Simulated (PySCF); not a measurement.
Highest occupied level (eV) of eight silicon and germanium compounds: PBE beside CAM-B3LYP, computed with PySCF for isolated molecules in the bases named; differences from unrounded values. The eight are the first of their class met in an unordered collection, after screening for sound electronic states; none was chosen by its value. Each molecule has one DFT geometry for both levels.

```csv
molecule,basis,CAM-B3LYP,PBE,difference
"C3H6OSi2, SMILES [Si@H]1([SiH2]C=C1)C=O",def2-TZVP,-8.23,-5.48,2.75
"CH8FNSi2, SMILES C[SiH2][Si@@H](N)F",def2-TZVP,-9.20,-6.53,2.67
"ClF₂H₃SSi₂, SMILES F[SiH](F)S[SiH2]Cl",def2-TZVP,-9.66,-7.12,2.54
"C2H4ClNSi, SMILES N#CC[SiH2]Cl",def2-TZVP,-10.32,-7.65,2.67
"C3H4ClNSi, SMILES C1=NC=C[Si@H]1Cl",def2-TZVP,-8.81,-6.02,2.79
"C₃H₉ClOSi, SMILES C(CC[SiH2]Cl)O",def2-TZVP,-9.59,-6.49,3.11
"silylmethoxysilane (CH8OSi2), SMILES [SiH3]CO[SiH3]",def2-TZVP,-9.06,-6.28,2.78
"C3H6Cl2Si, SMILES C(/C)=C\[SiH](Cl)Cl",def2-TZVP,-9.33,-6.90,2.44
```

PBE lies below CAM-B3LYP in 0 and above it in 8 of the eight; the mean signed difference is 2.72 and the largest 3.11 eV.
